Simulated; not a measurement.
Input file for the program: U-CCSD(T)/cc-pVDZ on CH7BO (SMILES BC.O), a point of a bond scan (R = 0.967 Å).

Input:
```yaml
crystal:
  periodic: [false, false, false]
  atoms:
    - {symbol: B, position_ang: [0.67230456, -0.24457985, -0.23167680]}
    - {symbol: H, position_ang: [1.31794256, -0.97935270, 0.46836764]}
    - {symbol: H, position_ang: [1.32603407, 0.52453290, -0.89494853]}
    - {symbol: C, position_ang: [-0.64248602, -0.83071409, -0.90081973]}
    - {symbol: H, position_ang: [-1.27088099, -0.07313833, -1.38419895]}
    - {symbol: H, position_ang: [-1.26912320, -1.39563636, -0.20494978]}
    - {symbol: H, position_ang: [-0.34904936, -1.52575781, -1.69518252]}
    - {symbol: O, position_ang: [0.04800893, 0.85380800, 1.02715023]}
    - {symbol: H, position_ang: [-0.45284351, 1.56013533, 0.59703885]}
    - {symbol: H, position_ang: [0.80724234, 1.26593675, 1.45997373]}
basis:
  gaussian:
    orbitals: cc-pVDZ
correlation: {method: ccsd_t, electrons: outside_noble_gas}
scf: {omitted_lower_state_checks: [cluster_reference]}
magnetization: {spin_polarized: true, initial_magnetization: 0}
```

The log:

```
WARN dft: RAYON_NUM_THREADS=1 ignored (pool sized by the plan → 1); use --threads N
Functional definition: HF
these checks for a lower state are left out or cut short: cluster_reference
integrals: 0.09 GiB planned
691 factors; integrals over basis functions are off by at most 9.2e-4 eV
mean field: 0.19 GiB planned
mean field evaluation 1: about -3847.2150 eV, gradient 2.2e1 eV
mean field evaluation 2: about -3847.3135 eV, gradient 2.3e1 eV
mean field evaluation 4: about -3849.8961 eV, gradient 2.3e0 eV
mean field evaluation 8: about -3849.9298 eV, gradient 1.3e-1 eV
mean field -3849.92998120 eV, -141.4823172329 hartree, gradient 9.2e-7 eV, S^2 0.000000; 0 other end points of the search recorded, 0 dependent functions left out
3 core orbitals not correlated
reference -3849.92998120 eV, -141.4823172329 hartree; 10, 10 occupied and 64, 64 virtual orbitals, 691 factors
second order -12.32694990 eV of doubles, -0.00000000 eV of singles
coupled cluster: 0.40 GiB planned
cycle   1  -13.10667146 eV  change   -7.8e-1 eV  update   7.0e-2
cycle   2  -13.44772610 eV  change   -3.4e-1 eV  update   2.0e-2
cycle   3  -13.50016645 eV  change   -5.2e-2 eV  update   7.5e-3
cycle   4  -13.49984347 eV  change    3.2e-4 eV  update   1.8e-3
cycle   5  -13.49982717 eV  change    1.6e-5 eV  update   5.6e-4
cycle   6  -13.49977751 eV  change    5.0e-5 eV  update   1.7e-4
cycle   7  -13.49973644 eV  change    4.1e-5 eV  update   6.3e-5
cycle   8  -13.49973957 eV  change   -3.1e-6 eV  update   2.3e-5
perturbative correction -0.30462178 eV, -0.0111946441 hartree
Total energy: -3863.73434256 eV, -141.9896181559 hartree
Checks for a lower state left out: cluster_reference
```

Self-consistency was reached.

Cost: around 7 core-seconds (rough).
